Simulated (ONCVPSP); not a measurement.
# PBE ONCV dataset for U (Z = 92), scalar-relativistic all-electron reference.

```json
{"Element": "uranium (U)", "Generator": "ONCVPSP 4.0.1", "Type": "optimised norm-conserving Vanderbilt (ONCV)", "Functional": "PBE", "Relativity": "scalar-relativistic", "Frozen core": "[Xe] 4f14", "Valence charge": "24", "Reference configuration": "5d10 5f4 6s2 6p6 7s2", "Partial waves": "6s+7s: rc 1.95 bohr, ncon 4, nbas 9, qcut 4.9 1/bohr, 3 projectors, debl 1.1 Ha; 6p: rc 2.30 bohr, ncon 4, nbas 8, qcut 6.8 1/bohr, 2 projectors, debl 1.7 Ha; 5d: rc 1.20 bohr, ncon 4, nbas 9, qcut 10.6 1/bohr, 1 projector; 5f: rc 1.25 bohr, ncon 4, nbas 8, qcut 8.7 1/bohr, 1 projector", "Local potential": "polynomial inside 1.10 bohr (lpopt 5, dvloc0 0 Ha)", "Core correction": "Teter function, fcfact 5.8, rcfact 1.65"}
```

**Question.** Estimate the cutoffs (Ha) at which the residual kinetic energy of the hardest occupied pseudo-wave falls to 1 and 0.1 mHa per electron.

**Answer.** 137 Ha and 175 Ha.

**Question.** What does a ghost test show?

**Answer.** Ghosts flagged at negative energy: s at -220.9 eV, p at -96.4 eV; no localised positive-energy state flagged. A true bound ghost makes a file unfit for plane-wave use.

**Question.** Which valence shell sets the plane-wave cutoff?

**Answer.** 5f: 137 Ha for 1 mHa per electron, against 43 Ha for 5d.

4 of 4 tests not solved or not reliable.

The ONCVPSP run behind this took 4.9 s on one thread (processor not recorded).
